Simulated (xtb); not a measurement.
xtb input:

```bash
xtb mol.xyz --gfn 1 --opt tight --chrg 0 --uhf 0
```
mol.xyz:
```
2

Ag    -0.00000000    -0.00000000    -0.32092593
F      0.00000000     0.00000000     1.67594652
```

Q: Which total energy does the run end on?

A: -8.95062 Eh (GFN1-xTB).
